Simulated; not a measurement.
System: Sc2Cl6 (charge 0, singlet). 
Structure (B3LYP-D3(BJ)/def2-TZVP minimum search):
SMILES: [Cl][Sc]([Cl])[Cl].[Cl][Sc]([Cl])[Cl]
```xyz
8

Sc     1.7801    -0.0260    -0.0071
Sc    -1.7801     0.0260     0.0071
Cl     0.0252     1.7256    -0.0042
Cl     2.9781    -0.0387     1.9201
Cl     2.9627    -0.0479    -1.9437
Cl    -0.0252    -1.7256     0.0042
Cl    -2.9627     0.0479     1.9437
Cl    -2.9781     0.0387    -1.9201
```
Charge 0, spin multiplicity 1.

Total electronic energies in hartree. Cores are frozen in the correlated levels unless marked. No spin-orbit coupling. Frozen are the shells of the preceding noble gas and the d and f shells that filled before the atom's block. No relativistic terms. CBS(X,Y): correlation extrapolated as X^-3; Hartree-Fock from the larger set.

```json
[
 {"level": "HF/6-31G*", "program": "unnamed code", "energy (Eh)": "-4276.91552"},
 {"level": "HF/def2-QZVPP", "program": "unnamed code", "energy (Eh)": "-4277.33109"},
 {"level": "RI-HF/def2-TZVPPD", "program": "unnamed code", "energy (Eh)": "-4277.22942"},
 {"level": "PBE0-D4/def2-TZVPD", "program": "unnamed code + dftd4", "energy (Eh)": "-4282.00274"},
 {"level": "MP2/def2-SVP", "program": "unnamed code", "energy (Eh)": "-4277.00800"},
 {"level": "MP2/def2-TZVPP", "program": "unnamed code", "energy (Eh)": "-4278.51385"},
 {"level": "SCS-MP2/6-31G*", "program": "unnamed code", "energy (Eh)": "-4277.76442"},
 {"level": "CCSD/def2-TZVPPD", "program": "unnamed code", "energy (Eh)": "-4278.60552"},
 {"level": "CCSD(T)/CBS(def2-TZVPP,def2-QZVPP)", "program": "unnamed code", "energy (Eh)": "-4278.9822"}
]
```

Totals of different functionals don't rank their quality; only differences between species are comparable.
